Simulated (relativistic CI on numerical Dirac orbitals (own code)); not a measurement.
# Sensitivity of the levels of Lv⁴¹⁺ to α and to the nuclear radius

Computed by Dirac-Coulomb-Breit CI, KLI orbitals optimised for each configuration, derivatives by finite differences, unscaled Slater integrals, QED left out (own radial code, finite nucleus).

Configurations in the expansion (outside the closed core [Kr] 4d10 4f14): 5s2 5p6 5d7, 5s2 5p6 5d6 5f, 5s2 5p5 5d8, 5s2 5p4 5d9, 5s2 5p6 5d6 6s, 5s 5p6 5d8, 5s2 5p6 5d5 6s2, 5p6 5d9. Levels of other configurations are missing.

With x = (α/α₀)² − 1 an excitation energy changes as ω = ω₀ + qx; K = 2q/ω₀ is the relative enhancement. Terms are leading LS components, so labels can repeat. The field-shift factor is F = δν/δ⟨r²⟩ for the transition from the lowest level.

Lowest level 5s2 5p6 5d7 4F_9/2.

```
                  Level  ω₀ (cm⁻¹)   q (cm⁻¹)         K  F (GHz/fm²)
     5s2 5p6 5d7 2P_3/2      32304      897.4    0.0556         1.67
     5s2 5p6 5d7 2D_5/2      55099       3700     0.134         7.36
     5s2 5p6 5d7 4F_7/2     372602     391100       2.1          215
     5s2 5p6 5d7 4F_9/2     393808     388600      1.97          215
     5s2 5p6 5d7 4P_3/2     398457     391000      1.96          223
     5s2 5p6 5d7 4P_5/2     406438     393200      1.93          223
     5s2 5p6 5d7 2P_1/2     408513     391600      1.92          213
    5s2 5p6 5d7 2H_11/2     420954     388400      1.85          220
     5s2 5p6 5d7 2F_7/2     438150     391300      1.79          226
     5s2 5p6 5d7 2F_5/2     445555     387600      1.74          229
     5s2 5p6 5d7 2D_3/2     497234     391100      1.57          232
     5s2 5p6 5d7 4F_5/2     765906     780900      2.04          430
     5s2 5p6 5d7 4P_3/2     777096     782800      2.01          430
     5s2 5p6 5d7 4P_1/2     793922     783400      1.97          427
     5s2 5p6 5d7 2H_9/2     796685     779700      1.96          437
     5s2 5p6 5d7 2G_7/2     801485     778200      1.94          436
     5s2 5p6 5d7 2D_5/2     870158     782700       1.8          440
     5s2 5p6 5d7 2D_3/2    1180032  1.174e+06      1.99          643
 5s2 5p6 5d6 5f 4G°_9/2    1765725      12500    0.0142          431
 5s2 5p6 5d6 5f 4F°_7/2    1779864      30760    0.0346          440
5s2 5p6 5d6 5f 4H°_11/2    1786886      463.6  0.000519          431
 5s2 5p6 5d6 5f 4D°_5/2    1793982      15850    0.0177          435
 5s2 5p6 5d6 5f 4D°_1/2    1798066      24660    0.0274          438
```

At this charge energies of transitions that change n are usually good to better than 1 %, and those within a shell (Δn = 0) to a few per cent.
